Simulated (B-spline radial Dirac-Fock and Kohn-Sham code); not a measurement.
# X-ray form factors of einsteinium in several charge states

Level of theory: Dirac-Fock orbitals of the configuration average with a finite nucleus; a B-spline atomic structure program.

Configurations: Es¹¹⁺ [Xe] 4f14 5d10 5f6 6s2 6p2; Es¹²⁺ [Xe] 4f14 5d10 5f5 6s2 6p2; Es¹³⁺ [Xe] 4f14 5d10 5f4 6s2 6p2; Es¹⁴⁺ [Xe] 4f14 5d10 5f4 6s2 6p1. The first column is f₀ of Es¹¹⁺, the others are differences from it.

| s (Å⁻¹) | Es¹¹⁺ | Δ Es¹²⁺ | Δ Es¹³⁺ | Δ Es¹⁴⁺ |
| --- | --- | --- | --- | --- |
| 0 | 88.000 | -1.000 | -2.000 | -3.000 |
| 0.1 | 86.105 | -0.894 | -1.795 | -2.654 |
| 0.2 | 81.013 | -0.635 | -1.292 | -1.815 |
| 0.3 | 74.119 | -0.348 | -0.726 | -0.902 |
| 0.4 | 66.854 | -0.129 | -0.284 | -0.244 |
| 0.5 | 60.144 | -0.003 | -0.022 | +0.079 |
| 0.7 | 49.458 | +0.061 | +0.123 | +0.129 |
| 0.9 | 41.823 | +0.031 | +0.067 | +0.025 |
| 1.1 | 36.088 | -0.005 | -0.009 | -0.023 |
| 1.4 | 29.421 | -0.023 | -0.048 | -0.034 |

Values without a named source are computed, but for edge energies of neutral atoms, which are taken from tables.
